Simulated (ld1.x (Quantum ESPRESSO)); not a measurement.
## Transferability test, RRKJ potential for antimony (Sb)

antimony, norm-conserving RRKJ (Kleinman–Bylander form), made with ld1.x (Quantum ESPRESSO) 7.5 (LDA (PZ), scalar-relativistic). Core [Kr], reference 4d10 5s1.75 5p3.25. Waves: 5s (bound): rc 1.65 bohr; 4d (bound): rc 1.55 bohr; 5p (bound): rc 2.05 bohr. Local part: the p channel. Core correction: a·sin(br)/r model core, default radius (core density twice the valence density).

Energies are relative to the spin-unpolarised reference configuration 4d10 5s1.75 5p3.25; without spin polarisation the order of configurations can differ from experiment. Spin-polarised rows fill each open shell by Hund’s rule, majority spin first.

```
              valence configuration  charge  ΔE all-electron (eV)  error AE − PS (meV)
                       4d10 5s2 5p3       0                -2.030                 +0.1
                       4d10 5s2 5p2      +1                 6.491                 -1.2
                       4d10 5s2 5p1      +2                22.744                 +1.3
                        4d9 5s2 5p3      +1                38.766                 -239
                       4d10 5s1 5p4       0                 6.179                 -1.4
                     4d10 5s2 5p3.3    -0.3                -3.237                 +0.8
                       4d10 5s1 5p3      +1                15.309                 +1.2
4d10 5s1.75 5p3.25 (spin-polarised)       0                -1.095                 +8.4
      4d10 5s2 5p3 (spin-polarised)       0                -3.122                 +7.9
```

Cost: the calculation behind this needed 1.8 s of wall time on one thread (processor not recorded).
